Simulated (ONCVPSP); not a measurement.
Cm (Z = 96): ONCV pseudisation with LDA (Perdew-Zunger), scalar-relativistic reference atom.

```json
{"Element": "Cm", "Generator": "ONCVPSP 4.0.1", "Type": "optimised norm-conserving Vanderbilt (ONCV)", "Functional": "LDA (Perdew-Zunger)", "Relativity": "scalar-relativistic", "Frozen core": "[Xe] 4f14 5d10", "Valence charge": "18", "Reference configuration": "5f6.5 6s2 6p6 6d1.5 7s2", "Partial waves": "6s+7s: rc 1.75 bohr, ncon 4, nbas 8, qcut 5.8 1/bohr, 2 projectors; 6p: rc 2.65 bohr, ncon 4, nbas 8, qcut 5.2 1/bohr, 2 projectors, debl 2 Ha; 6d: rc 3.85 bohr, ncon 4, nbas 8, qcut 4.5 1/bohr, 2 projectors, debl 0.6 Ha; 5f: rc 1.80 bohr, ncon 5, nbas 10, qcut 8.7 1/bohr, 3 projectors, debl 0.5 Ha", "Local potential": "polynomial inside 1.40 bohr (lpopt 5, dvloc0 -1 Ha)", "Core correction": "polynomial model core, fcfact 0.36"}
```

Calculated quality:

| Item | Value |
| --- | --- |
| Cutoffs needed | 35 Ha and 70 Ha (the cutoffs (Ha) at which the residual kinetic energy of the hardest occupied pseudo-wave falls to 1 and 0.1 mHa per electron) |
| Ghost test | ghosts flagged at negative energy: s at -66.4 eV, f at -100.0 eV; GHOST(+) flagged for p at 60.9 eV; a true bound ghost makes a file unfit for plane-wave use |
| Largest excitation error | -21 meV (all-electron minus pseudo) for 5f7 6s2 6p6 6d1 7s0, out of 4 test configurations |
| rms error of d²Exc/dni dnj | 4.92 mHa without and 1.24 mHa with the model core |

Generation and tests took about 6 s on one core of a shared server CPU.
